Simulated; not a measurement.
The numbers below are computed, except where a source is named.
How relativity changes the ionisation of the californium ion Cf+ ([Rn] 5f10 7s1) to Cf2+ ([Rn] 5f10). Spin-unpolarised spherical Kohn-Sham, PBE, point nucleus unless stated (finite: rms radius 5.8435 fm), a radial shooting solver on a logarithmic mesh with Libxc functionals. A level marked "c x" has the speed of light scaled by that factor and shares open shells by 2j + 1; other Dirac levels either fill j = l - 1/2 first or share by 2j + 1.

level                               E(Cf+) (hartree)  E(Cf2+) (hartree)  IE (eV)   HOMO  <r> HOMO (bohr)
non-rel.                                 -29821.8421        -29821.4662   10.228     7s            4.234
scalar-rel.                              -32945.5045        -32945.0514   12.329     7s            3.580
scalar-rel., finite nucleus              -32912.7102        -32912.2580   12.304     7s            3.586
Dirac, 2j+1 shares                       -33108.9275        -33108.4739   12.343  7s1/2            3.582
Dirac, low j first                       -33109.0291        -33108.5761   12.327  7s1/2            3.586
Dirac, 2j+1 shares, finite nucleus       -33075.3078        -33074.8551   12.318  7s1/2            3.588
Dirac, c x 0.85                          -35279.1990        -35278.6752   14.254  5f7/2            1.315
Dirac, c x 100                           -29822.0857        -29821.7099   10.228  7s1/2            4.234

NIST Atomic Spectra Database: 12.0 eV (semi-empirical). The relativistic part of the total energy of Cf+ is -3253 hartree (Dirac, 2j+1 shares, finite nucleus), 11 % of the non-relativistic value. Spin polarisation and multiplet splitting of open shells are left out at every level.

Beside tabulated values, note that relativity, absent from the non-relativistic runs, is large for the heavy elements, and spin-unpolarised runs miss the spin-polarisation part of the exchange energy of open shells, and scalar-relativistic runs lack spin-orbit coupling.

Timing: 16 timed runs behind this needed 0.22 to 0.46 s of wall time each (median 0.32 s), on one thread (processor not recorded).
